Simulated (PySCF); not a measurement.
**Field gradients at the hydrogen positions**

C7H13NSi.
Geometry (PBE0-D3(BJ)/def2-SVP, Å), atoms numbered from 1 in this order:
```xyz
22
C7H13NSi angstrom
C      0.610   -2.273   -0.283
C      0.938   -0.972   -0.234
Si    -0.411    0.279   -0.626
N     -1.924   -0.592   -0.667
C     -3.096   -0.283   -0.310
C     -3.583    1.001    0.289
C      2.325   -0.538    0.068
C      2.859    0.799   -0.384
C      2.609    0.560    1.067
H      1.356   -3.055   -0.098
H     -0.412   -2.590   -0.510
H     -0.363    1.417    0.358
H     -0.216    0.876   -1.984
H     -3.896   -1.039   -0.459
H     -4.158    0.798    1.208
H     -2.764    1.697    0.517
H     -4.282    1.489   -0.411
H      3.052   -1.358    0.068
H      2.180    1.469   -0.921
H      3.890    0.840   -0.744
H      3.465    0.422    1.733
H      1.755    1.059    1.534
```

Level: PBE0/pcSseg-1 (PySCF, non-relativistic); Q(2H) = 0.00286 b; rigid geometry, the same for H and D, with no vibrational averaging.

Question: Rank these positions by the coupling χzz of a deuteron there, largest first.
A. H20 (methylene hydrogen)
B. H12 (Si–H hydrogen)
C. H15 (methyl hydrogen)
D. H14 (hydrogen on a C=N carbon)
E. H11 (vinylic hydrogen)
F. H13 (Si–H hydrogen)

Answer: A (206 kHz), E (200 kHz), C (194 kHz), D (179 kHz), F (93 kHz), B (89 kHz).

Question: Tabulate Vzz, the asymmetry η and χzz = 234.96 MHz × Q × Vzz for every hydrogen position.

Answer: 
```
atom  bonded to  bond length (Å)  Vzz (au)     η  χzz (kHz)
 H10         C1            1.097    0.3008  0.05        202
 H11         C1            1.093    0.2978  0.04        200
 H12        Si3            1.504    0.1328  0.06         89
 H13        Si3            1.496    0.1390  0.03         93
 H14         C5            1.111    0.2668  0.02        179
 H15         C6            1.102    0.2886  0.03        194
 H16         C6            1.099    0.2905  0.03        195
 H17         C6            1.103    0.2872  0.03        193
 H18         C7            1.096    0.2975  0.11        200
 H19         C8            1.095    0.3029  0.10        204
 H20         C8            1.093    0.3073  0.08        206
 H21         C9            1.093    0.3073  0.08        207
 H22         C9            1.093    0.3044  0.08        205
```

Question: Average by the element that carries the hydrogen.

Answer: on C: 199 kHz over 11 positions, mean bond length 1.098 Å; on Si: 91 kHz over 2 positions, mean bond length 1.500 Å.

Question: How does χzz go with the bond length over the 11 C–H bonds?

Answer: A straight-line fit has a slope of -13.6 kHz for each 0.01 Å, with a correlation coefficient of -0.96, over lengths from 1.093 to 1.111 Å. The longer bonds have the smaller couplings here.

Question: Give the 2H NMR doublet splittings at H15 for a magnetic field along the z, y and x axes of the gradient: 3χ/2, 3χ(1 + η)/4, 3χ(1 − η)/4.

Answer: With |χ| = 193.9 kHz and η = 0.030: 291, 150 and 141 kHz, to first order and without motion.

Geometry: PBE0-D3(BJ)/def2-SVP, one conformer, isolated molecule. The small basis limits the accuracy of the gradients.

The run behind these numbers computed NMR shieldings as well. The run took 35 s on Arm Neoverse V2, one thread, shared host with 32 logical CPUs at a one-minute load of 24, and the process peaked at 1.1 GiB of memory.
